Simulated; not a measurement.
Consider the substitution at a C–O bond: `CC1=CC(C)=[O+][Sn-]([Cl])[O]1` + CH₃SH → `CS/C(C)=C/C(C)=O` + `[OH][Sn][Cl]`.

Program: an electronic-structure code. Geometries: PBE0-D4/def2-TZVP. ΔE: electronic, gas phase. CBS: MP2 limit from def2 TZ/QZ plus the TZ coupled-cluster correction, frozen cores. This one scheme is used for every species. DFT in def2-TZVPP. def2 core potentials past Kr. For Sn outer-core shells are correlated without core-valence functions, which leaves a few kJ/mol of doubt a bond. Each species was taken in one conformer, which may not be the lowest.

```tsv
level	ΔE (kJ/mol)
PBE-D4	103.6
CCSD/def2-TZVPP	111.8
```

What does CCSD(T)/CBS give? (Estimate.)

The calculation gave: +108.5 kJ/mol. The listed levels differ from it by -4.9, 3.3 kJ/mol.

Largest T1 diagnostic among the species: 0.017.

The D4 term adds +8.0 kJ/mol with B3LYP and +4.7 kJ/mol with PBE0; it sums over pairs of atoms, weighted by their polarisabilities, and B3LYP, whose exchange is more repulsive, gets the larger term. In def2-TZVPP, CCSD(T) changes the Hartree–Fock value by −30.6 kJ/mol (the triples alone add −3.2 kJ/mol) and MP2 changes it by −39.7 kJ/mol.

B3LYP here is the variant with VWN-RPA as its local correlation; programs differ in this.

CCSD(T)/CBS has its own doubt, a few kJ/mol and more with outer-core shells, so smaller differences from it don't rank the levels.

Wall times of runs on species here (4 to 18 atoms): PBE0-D4/def2-TZVPP single point (4 runs), 0.35 to 13 s each on 2 to 5 threads, plus one NVIDIA H100 GPU for 2 of the runs; CCSD(T)/def2-TZVPP single point (4 runs), 1.4 to 35 s each on 2 to 5 threads, plus one NVIDIA H100 GPU for 2 of the runs. They ran on various AMD EPYC, Arm Neoverse and Intel Xeon processors. The hosts and some GPUs were shared, and the program was a development build.
